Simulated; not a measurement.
Reactions of CH8OSSi2, SMILES `O[SiH2]SC[SiH3]`.

Calculated with an electronic-structure code (gas phase, PBE0-D4/def2-TZVP geometries, no zero-point term in ΔE). CCSD(T)/CBS adds triple-zeta CCSD(T) − MP2 to the extrapolated MP2 energy (def2 sets, frozen cores). This one scheme is used for every species. DFT in def2-TZVPP. def2 core potentials past Kr. For I outer-core shells are correlated without core-valence functions, which leaves a few kJ/mol of doubt a bond. Each species was taken in one conformer, which may not be the lowest.

```json
{"reaction": "`O[SiH2]SC[SiH3]` + `COB(O)F` → `COB(F)O[SiH3]` + `CS[SiH2]O`", "CCSD(T)/CBS(def2) (kJ/mol)": "-100"}
{"reaction": "`O[SiH2]SC[SiH3]` + H₂O → `O[SiH2]O` + `[SiH3]CS`", "CCSD(T)/CBS(def2) (kJ/mol)": "-46"}
{"reaction": "`O[SiH2]SC[SiH3]` + `C#CO` → `C#COC[SiH3]` + `O[SiH2]S`", "CCSD(T)/CBS(def2) (kJ/mol)": "39"}
{"reaction": "`O[SiH2]SC[SiH3]` + `O[SiH](O)S` → `O[SiH2]S[SiH](O)O` + `[SiH3]CS`", "CCSD(T)/CBS(def2) (kJ/mol)": "?"}
{"reaction": "`O[SiH2]SC[SiH3]` + `C#CO` → `C#CO[SiH3]` + `CS[SiH2]O`", "CCSD(T)/CBS(def2) (kJ/mol)": "-101"}
{"reaction": "`O[SiH2]SC[SiH3]` + `OC=S` → `O[SiH2]OC=S` + `[SiH3]CS`", "CCSD(T)/CBS(def2) (kJ/mol)": "-40"}
{"reaction": "`O[SiH2]SC[SiH3]` + HI → `[SiH3]CI` + `O[SiH2]S`", "CCSD(T)/CBS(def2) (kJ/mol)": "?"}
{"reaction": "`O[SiH2]SC[SiH3]` + H–F → `O[SiH2]F` + `[SiH3]CS`", "CCSD(T)/CBS(def2) (kJ/mol)": "?"}
{"reaction": "`O[SiH2]SC[SiH3]` + `OC[SiH2]S` → `[SiH3]OC[SiH2]S` + `CS[SiH2]O`", "CCSD(T)/CBS(def2) (kJ/mol)": "-99"}
{"reaction": "`O[SiH2]SC[SiH3]` + `O[Si](O)(O)O` → `O[SiH2]O[Si](O)(O)O` + `[SiH3]CS`", "CCSD(T)/CBS(def2) (kJ/mol)": "-71"}
```

Task: Fill in the missing values. (An estimate is asked.)

Result: Computed: `O[SiH2]SC[SiH3]` + `O[SiH](O)S` → `O[SiH2]S[SiH](O)O` + `[SiH3]CS`: -20.0 kJ/mol; `O[SiH2]SC[SiH3]` + HI → `[SiH3]CI` + `O[SiH2]S`: -21.8 kJ/mol; `O[SiH2]SC[SiH3]` + H–F → `O[SiH2]F` + `[SiH3]CS`: -89.5 kJ/mol.

Largest T1 diagnostic: 0.018, for `OC=S`.

Wall times of runs on species here (2 to 13 atoms): PBE0-D4/def2-TZVPP single point (23 runs), 0.15 to 6 s each on 2 to 4 threads, plus one NVIDIA H100 GPU for 2 of the runs; PBE0-D4/def2-TZVP vibrational analysis (20 runs), 0.8 s to 4.9 min each on 2 to 4 threads. They ran on various AMD EPYC, Arm Neoverse and Intel Xeon processors (where recorded). Some hosts and some GPUs were shared with other jobs. The program was a development build.
